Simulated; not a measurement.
The helium ion He+, 1 electrons, occupied as 2p1 (not the ground configuration). All-electron calculation, scalar-relativistic Kohn-Sham, r2SCAN, spin-polarised, spherical densities, finite nucleus; open shells are filled with parallel spins first; meta-GGA in the generalised Kohn-Sham scheme; Gaussian nuclear charge, rms radius 1.6755 fm. Program: a radial shooting solver on a logarithmic mesh with Libxc functionals.

Normalised radial functions P(r) = r R(r), r in bohr:

r,1s up,2p up
0.07029,0.3384,0.0049
0.07676,0.3648,0.0058
0.08449,0.3954,0.0070
0.093,0.4279,0.0084
0.1016,0.4594,0.0100
0.1118,0.4955,0.0120
0.1231,0.5334,0.0143
0.1344,0.5695,0.0169
0.1479,0.6102,0.0202
0.1628,0.6521,0.0241
0.1778,0.6912,0.0283
0.1957,0.7343,0.0337
0.2154,0.7773,0.0401
0.2352,0.8161,0.0469
0.259,0.8570,0.0555
0.285,0.8958,0.0655
0.3113,0.9286,0.0761
0.3426,0.9605,0.0895
0.3771,0.9873,0.1048
0.4118,1.0064,0.1208
0.4533,1.0203,0.1405
0.499,1.0259,0.1628
0.5493,1.0223,0.1879
0.5998,1.0103,0.2134
0.6603,0.9872,0.2439
0.7268,0.9536,0.2773
0.7936,0.9142,0.3104
0.8736,0.8603,0.3482
0.9616,0.7962,0.3873
1.05,0.7310,0.4242
1.156,0.6549,0.4648
1.272,0.5761,0.5044
1.389,0.5034,0.5384
1.529,0.4248,0.5701
1.684,0.3494,0.5947
1.838,0.2853,0.6105
2.024,0.2222,0.6186
2.228,0.1672,0.6154
2.432,0.1246,0.6015
2.677,0.0869,0.5743
2.947,0.0579,0.5349
3.218,0.0382,0.4893
3.543,0.0231,0.4314
3.9,0.0131,0.3681
4.293,0.0069,0.3028
4.687,0.0036,0.2447
5.16,0.0016,0.1863
5.68,0.0006,0.1355
6.202,0.0003,0.0969
6.827,0.0001,0.0639
7.515,0.0000,0.0397
8.206,0.0000,0.0244
9.033,0.0000,0.0134

1s up (empty): eigenvalue -48.193 eV, 0 radial nodes, <r> = 0.773 bohr, 90 % of the charge inside 1.38 bohr. 2p up: eigenvalue -9.879 eV, 0 radial nodes, <r> = 2.57 bohr, 90 % of the charge inside 4.08 bohr.

Run time: the run behind this took 0.08 s on one thread (processor not recorded).
